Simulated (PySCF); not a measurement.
## Excitation energy of U by level of theory

U [Rn] 5f3 6d1 7s2 (high-spin determinant) → U [Rn] 5f3 6d2 7s1 (high-spin determinant), as a difference of total energies. Calculation: PySCF 2.14, in cc-pVDZ-X2C (9s8p6d4f1g, 100 functions); the spin-free X2C one-electron Hamiltonian (Gaussian nucleus). Correlated levels: valence: [Xe] 4f14 5d10 frozen. The calculations carry no spin-orbit coupling.

```
           method  excitation energy (eV)
              UHF                   0.230
    MP2 (valence)                   0.870
SCS-MP2 (valence)                   1.147
   CCSD (valence)                   0.865
CCSD(T) (valence)                   0.965
```

How much does correlation contribute at CCSD(T) (valence)?

0.965 − (0.230) = 0.735 eV, measured against UHF.

A first-order spin-orbit estimate (lowest level to lowest level, LS coupling) adds -0.020 eV.

One determinant can mix LS terms or lose the atom's symmetry, so its energy needn't be that of a pure term.
